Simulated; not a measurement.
Geometry optimisation, DFT PBE, scalar-relativistic, plane waves, PAW.

Input file:

```yaml
crystal:
  lattice:
    - [7.53, 0.0, 0.0]
    - [-3.765, 6.521171, 0.0]
    - [0.0, 0.0, 12.0]
  atoms:
    - { symbol: B, position: [0.0, 0.0, 0.0833333] }
    - { symbol: "N", position: [0.2222222, 0.1111111, 0.0833333] }
    - { symbol: B, position: [0.0, 0.3333333, 0.0833333] }
    - { symbol: "N", position: [0.2222222, 0.4444444, 0.0833333] }
    - { symbol: B, position: [0.0, 0.6666667, 0.0833333] }
    - { symbol: "N", position: [0.2222222, 0.7777778, 0.0833333] }
    - { symbol: B, position: [0.3333333, 0.0, 0.0833333] }
    - { symbol: "N", position: [0.5555556, 0.1111111, 0.0833333] }
    - { symbol: B, position: [0.3333333, 0.3333333, 0.0833333] }
    - { symbol: "N", position: [0.5555556, 0.4444444, 0.0833333] }
    - { symbol: B, position: [0.3333333, 0.6666667, 0.0833333] }
    - { symbol: "N", position: [0.5555556, 0.7777778, 0.0833333] }
    - { symbol: B, position: [0.6666667, 0.0, 0.0833333] }
    - { symbol: "N", position: [0.8888889, 0.1111111, 0.0833333] }
    - { symbol: B, position: [0.6666667, 0.3333333, 0.0833333] }
    - { symbol: "N", position: [0.8888889, 0.4444444, 0.0833333] }
    - { symbol: B, position: [0.6666667, 0.6666667, 0.0833333] }
    - { symbol: "N", position: [0.8888889, 0.7777778, 0.0833333] }
    - { symbol: B, position: [0.5158185, 0.5960993, 0.2], spin: 1.0 }
magnetization:
  spin_polarized: true
basis:
  ecutwfc: 420.0
kpoints:
  mp_grid: { grid: [2, 2, 1] }
hamiltonian:
  xc: pbe
  pseudopotentials: { kind: paw, paw: { folder: soft_1 } }
scf:
  occupations: { method: fermi_dirac, width: 0.02 }
  lower_state_search: "off"
relax:
  f_tol: 0.03
  max_steps: 60
  adjacent_minimum: "off"
output:
  write_density: true
  write_potential: true
  elf: true
  volumetric_format: npy
```

Run as:

```bash
$ dft run input.yaml --threads 2 --pin off --max-ram 5120MiB --backend cpu --events-out ev --progress --plain --runs-dir out
```

**Question.** Where does it end, and by what steps?

**Answer.** The forces met the threshold. Limits of this set-up: slab without dipole correction. After 14 steps the energy has fallen by 1.229 eV; B19 moved furthest, 0.98 Å.

```csv
step,energy less start (eV),largest force component (eV/Å),accepted
0,0.0000,3.313,yes
1,-0.6010,1.985,yes
2,-0.8729,0.588,yes
3,-0.9758,0.258,yes
4,-1.0315,0.229,yes
5,-1.0909,0.369,yes
6,-1.1488,0.509,yes
7,-1.1568,0.825,yes
8,-1.1819,0.706,yes
9,-1.2147,0.313,yes
10,-1.2055,0.333,no
11,-1.2227,0.211,yes
12,-1.2281,0.085,yes
13,-1.2291,0.046,yes
14,-1.2295,0.014,yes
```

```xyz
19
Lattice="7.5300 0.0000 0.0000 -3.7650 6.5212 0.0000 0.0000 0.0000 12.0000" Properties=species:S:1:pos:R:3
B 0.009 -0.061 0.959
N 1.256 0.673 0.895
B -1.258 2.125 0.967
N 0.001 2.849 0.985
B -2.514 4.298 0.933
N -1.257 5.022 0.883
B 2.507 -0.049 0.888
N 3.763 0.676 0.883
B 1.268 2.120 0.960
N 2.516 2.828 1.001
B -0.039 4.284 0.982
N 1.224 5.039 1.166
B 5.012 -0.011 0.981
N 6.275 0.672 0.985
B 3.762 2.126 0.934
N 5.024 2.845 0.954
B 2.565 4.265 1.315
N 3.785 5.026 1.000
B 1.624 4.809 2.729
```

Whether the end is a true minimum wasn't checked by a vibrational analysis.

Time of the run: 3.3 min on 2 threads of Arm Neoverse V1, with other jobs on the host, peak memory 0.95 GiB.
